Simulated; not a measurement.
Reactions of C2H9BSi2, SMILES `CB[SiH]1C[SiH2]1`.

Gas-phase electronic energies from the program, PBE0-D4/def2-TZVP geometries. CCSD(T)/CBS is the MP2 limit (def2-TZVPP, def2-QZVPP) plus CCSD(T) − MP2 in def2-TZVPP, frozen cores. This one scheme is used for every species. Functionals use def2-TZVPP. B3LYP here is the variant with VWN-RPA as its local correlation; programs differ in this. For Se outer-core shells are correlated without core-valence functions, which leaves a few kJ/mol of doubt a bond. Scalar relativity is left out up to krypton. Each species was taken in one conformer, which may not be the lowest.

| reaction | B3LYP-D4 (kcal/mol) |
| --- | --- |
| `CB[SiH]1C[SiH2]1` + `FCS` → `CBSCF` + `C1[SiH2][SiH2]1` | -16.3 |
| `CB[SiH]1C[SiH2]1` + `[SiH3]S` → `CBS[SiH3]` + `C1[SiH2][SiH2]1` | -15.2 |
| `CB[SiH]1C[SiH2]1` + `C=N` → `C=NBC` + `C1[SiH2][SiH2]1` | -22.3 |
| `CB[SiH]1C[SiH2]1` + H₂Se → `[SeH][SiH]1C[SiH2]1` + `BC` | -7.5 |
| `CB[SiH]1C[SiH2]1` + NH₃ → `N[SiH]1C[SiH2]1` + `BC` | -1.9 |

Q: Give the CCSD(T)/CBS values in the same order. (Estimate.)

A: Computed: -15.0, -13.9, -17.6, -6.7, 0.2 kcal/mol.

Largest T1 diagnostic: 0.014, for `C=NBC`.

Wall-clock times of runs on species here (3 to 14 atoms): PBE0-D4/def2-TZVPP single point (13 runs), 0.46 to 4.8 s each on 2 to 4 threads; PBE0-D4/def2-TZVP vibrational analysis (10 runs), 4.5 s to 3.4 min each on 2 threads. They ran on various AMD EPYC, Arm Neoverse and Intel Xeon processors (where recorded). Some hosts were shared, so the times are rough. The program was a development build.
